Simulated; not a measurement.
CH₂NOSb (`O=[C]1[NH][SbH]1`). Charge 0, multiplicity 1. Sb: def2 effective core potential. Geometry: relaxed with PBE0-D4/def2-TZVP.

```xyz
6

O     0.841    0.759    1.662
C     0.245    0.502    0.671
N    -0.847   -0.004    0.184
Sb    0.202    0.417   -1.593
H    -1.510   -0.605    0.661
H     1.069   -1.069   -1.585
```

Task: What is the dipole moment at PBE/def2-TZVPP? (Best estimate.)

Result: the program gave: 2.63 D, with components (-1.63, -0.94, -1.84) D in this frame, pointing from negative to positive charge.

Task: And with r2SCAN, B3LYP, ωB97M-V? (An estimate is asked.)

Result: the program gave: r2SCAN 2.71 D, B3LYP 2.88 D, ωB97M-V 2.90 D.

Task: Give the Mulliken charges with PBE, B3LYP, r2SCAN in def2-TZVPP. (Best estimate.)

Result: Computed: 
```csv
atom,PBE,B3LYP,r2SCAN
O1,-0.20,-0.24,-0.27
C2,0.07,0.12,0.19
N3,-0.26,-0.31,-0.33
Sb4,0.31,0.38,0.35
H5,0.17,0.16,0.17
H6,-0.09,-0.11,-0.11
```

B3LYP here is the variant with VWN-RPA as its local correlation; programs differ in this.

Wall times of runs on this molecule (6 atoms): PBE0-D4/def2-TZVPP single point, 2.8 s; B97M-V/def2-TZVPP single point, 8 s; PBE0-D4/def2-TZVP relaxation, 43 s; PBE0-D4/def2-TZVP vibrational analysis, 89 s. They ran on 2 threads of Arm Neoverse V1. The hosts were shared, and the program was a development build.
